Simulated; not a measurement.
Species: Cf4+. Configuration: [Hg] 5f8 6p5 7p1 (not the ground configuration).

Method: Dirac Kohn-Sham, AM05, spin-unpolarised, spherical densities, point nucleus; open shells fill j = l - 1/2 first; computed with a radial shooting solver on a logarithmic mesh with Libxc functionals.

Energy parts (eV):
part                       energy
total                  -900413.24
kinetic                1149953.14
electron-nucleus      -2364020.96
Hartree                 327870.01
exchange-correlation    -14215.44

Orbitals (lengths in bohr, moments of r in powers of bohr; <r^-3> diverges for s and p1/2; r(90%) holds 90 % of the orbital's charge):
orbital,occ.,eigenvalue (eV),<r^4>,<r>,r(90%),<r^-3>
1s1/2,2,-135414.1,1.383e-07,0.01237,0.0231,-
2s1/2,2,-25958.27,0.00001815,0.05109,0.0813,-
2p1/2,2,-25072.53,0.00001019,0.04100,0.0700,-
2p3/2,4,-19805.46,0.00002159,0.05210,0.0848,44530
3s1/2,2,-6720.230,0.0006452,0.1335,0.198,-
3p1/2,2,-6319.660,0.0005413,0.1250,0.190,-
3p3/2,4,-5085.868,0.0009336,0.1448,0.217,11350
3d3/2,4,-4471.521,0.0005806,0.1244,0.194,2035
3d5/2,6,-4231.058,0.0006754,0.1301,0.201,1506
4s1/2,2,-1810.925,0.01269,0.2885,0.413,-
4p1/2,2,-1627.704,0.01273,0.2859,0.415,-
4p3/2,4,-1295.584,0.02071,0.3242,0.468,3103
4d3/2,4,-1010.261,0.02090,0.3184,0.471,529.7
4d5/2,6,-950.7376,0.02378,0.3294,0.486,380.2
4f5/2,6,-574.5112,0.02275,0.3132,0.482,97.61
4f7/2,8,-558.1913,0.02419,0.3185,0.489,90.54
5s1/2,2,-452.9300,0.2103,0.5889,0.830,-
5p1/2,2,-378.4333,0.2452,0.6080,0.864,-
5p3/2,4,-293.4320,0.4030,0.6885,0.978,790.3
5d3/2,4,-185.3388,0.6250,0.7548,1.10,115.2
5d5/2,6,-172.6514,0.7211,0.7820,1.13,81.24
6s1/2,2,-104.6548,4.471,1.265,1.79,-
6p1/2,2,-81.5211,6.581,1.384,1.97,-
6p3/2,3,-66.1043,11.44,1.590,2.26,139.2
5f5/2,6,-54.6193,3.235,1.059,1.65,11.77
5f7/2,2,-52.7401,3.558,1.084,1.69,10.68
7p1/2,1,-29.2759,151.1,3.076,4.31,-
7p3/2,0,-26.0298,227.8,3.418,4.77,31.10

The highest occupied level is 7p1/2 at -29.276 eV. The density falls to 0.001 e/bohr^3 at r = 4.09 bohr.

Timing: the calculation behind this needed 0.23 s of wall time on one thread (processor not recorded).
